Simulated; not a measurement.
All-electron atom: Cn I in [Rn] 5f14 6d10 7s2 (a chosen configuration; the ground configuration is not known).

Method: non-relativistic Kohn-Sham, LDA (Slater exchange, Perdew-Zunger correlation), spin-polarised, spherical densities, point nucleus; relativity is left out, which matters for an element this heavy; computed with a radial shooting solver on a logarithmic mesh with Libxc functionals.

Energy parts (eV):
| part | energy |
|---|---|
| total | -1113773.36 |
| kinetic | 1113526.28 |
| electron-nucleus | -2640420.15 |
| Hartree | 429117.22 |
| exchange-correlation | -15996.71 |

Orbitals (lengths in bohr, moments of r in powers of bohr; <r^-3> diverges for s and p1/2):
\begin{tabular}{lrrr}
orbital & occ. & eigenvalue (eV) & <r^-3> \\ \hline
1s & 2 & -151063.8 & - \\
2s & 2 & -27275.77 & - \\
2p & 6 & -26564.62 & 51950 \\
3s & 2 & -7346.637 & - \\
3p & 6 & -6982.097 & 12260 \\
3d & 10 & -6298.260 & 2278 \\
4s & 2 & -2068.975 & - \\
4p & 6 & -1889.003 & 3474 \\
4d & 10 & -1549.817 & 608.5 \\
4f & 14 & -1071.281 & 172.9 \\
5s & 2 & -502.5458 & - \\
5p & 6 & -423.6922 & 983.6 \\
5d & 10 & -280.0775 & 154.3 \\
5f & 14 & -96.0687 & 33.19 \\
6s & 2 & -78.8849 & - \\
6p & 6 & -52.7812 & 190.9 \\
6d & 10 & -12.4882 & 18.43 \\
7s & 2 & -5.1409 & - \\
7p & 0 & -1.5630 & 8.695 \\
\end{tabular}

The highest occupied level is 7s at -5.141 eV. Summed over all electrons, <r^2> = 88.93 bohr^2, which gives a Langevin (diamagnetic) susceptibility term of -70.4 x 10^-6 cm^3/mol.

Timing: the calculation behind this took 0.3 s of wall time on one thread (processor not recorded).
